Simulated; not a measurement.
Reactions of FGaH2Zn, SMILES `[F][GaH][ZnH]`.

Gas-phase electronic energies from the program, PBE0-D4/def2-TZVP geometries. CCSD(T)/CBS adds triple-zeta CCSD(T) − MP2 to the extrapolated MP2 energy (def2 sets, frozen cores). This one scheme is used for every species. For Br, Ga outer-core shells are correlated without core-valence functions, which leaves a few kJ/mol of doubt a bond. Scalar relativity is left out up to krypton. Each species was taken in one conformer, which may not be the lowest. Close contacts that the SMILES don't draw, and that count in the energies: Zn···N 2.48 Å in `NC[CH2][ZnH]`.

Order these by ΔE at CCSD(T)/CBS, lowest first. (An estimate is asked.)
A. `[F][GaH][ZnH]` + `CC(F)[SiH3]` → `C[CH](F)[ZnH]` + `[F][GaH][SiH3]`
B. `[F][GaH][ZnH]` + H₂ → `[ZnH2]` + `[F][GaH2]`
C. `[F][GaH][ZnH]` + `BNCCN` → `B[NH][GaH][F]` + `NC[CH2][ZnH]`
D. `[F][GaH][ZnH]` + `O[SiH2][SiH2]Br` → `[F][GaH][Br]` + `O[SiH2][SiH2][ZnH]`
E. `[F][GaH][ZnH]` → `[F][Zn][GaH2]`

C (-41.8 kJ/mol), D (-15.2 kJ/mol), E (+0.6 kJ/mol), B (+34.8 kJ/mol), A (+47.8 kJ/mol).

Largest T1 diagnostic: 0.016, for `[ZnH2]`.

Wall times of runs on species here (2 to 14 atoms): PBE0-D4/def2-TZVP relaxation (14 runs), 0.15 to 51 s each; PBE0-D4/def2-TZVP vibrational analysis (12 runs), 0.15 s to 3.2 min each. They ran on 2 to 4 threads of various AMD EPYC and Arm Neoverse processors (where recorded). Some hosts were shared with other jobs. The program was a development build.
